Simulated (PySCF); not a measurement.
Lowest singlet excitation (eV) of eight silicon and germanium compounds: TDDFT-PBE beside TDDFT-PBE0, computed with PySCF for isolated molecules in the bases named; differences from unrounded values. The eight are the first of their class met in an unordered collection, after screening for sound electronic states; none was chosen by its value. Each molecule has one DFT geometry for both levels.

| molecule | basis | TDDFT-PBE0 | TDDFT-PBE | difference |
|---|---|---|---|---|
| C3H9NSi2, SMILES C#C[C@H](N)[SiH2][SiH3] | def2-SVPD | 5.38 | 4.63 | -0.75 |
| Si(Cl)(OH)(SH)2 (ClH3OS2Si), SMILES S[Si](O)(S)Cl | def2-SVPD | 6.20 | 5.55 | -0.65 |
| C2H3Cl2FSi, SMILES F/C([SiH2]Cl)=C/Cl | def2-SVPD | 5.61 | 5.02 | -0.59 |
| Si(H)(Me)(NH2)2 (CH8N2Si), SMILES C[SiH](N)N | def2-SVPD | 6.11 | 5.33 | -0.77 |
| CH₆O₃Si₂, SMILES O[SiH2]C(=O)[SiH2]O | def2-SVPD | 2.69 | 2.61 | -0.08 |
| AsF3GeH2, SMILES [F][Ge]([AsH2])([F])[F] | def2-SVPD | 6.35 | 5.87 | -0.48 |
| Si(H)2(OMe)2 (C2H8O2Si), SMILES CO[SiH2]OC | def2-SVPD | 7.28 | 6.41 | -0.87 |
| C2H5FSi2, SMILES C#C[Si@H]([SiH3])F | def2-SVPD | 5.39 | 5.04 | -0.35 |

TDDFT-PBE lies below TDDFT-PBE0 in 8 and above it in 0 of the eight; the mean signed difference is -0.57 and the largest -0.87 eV.
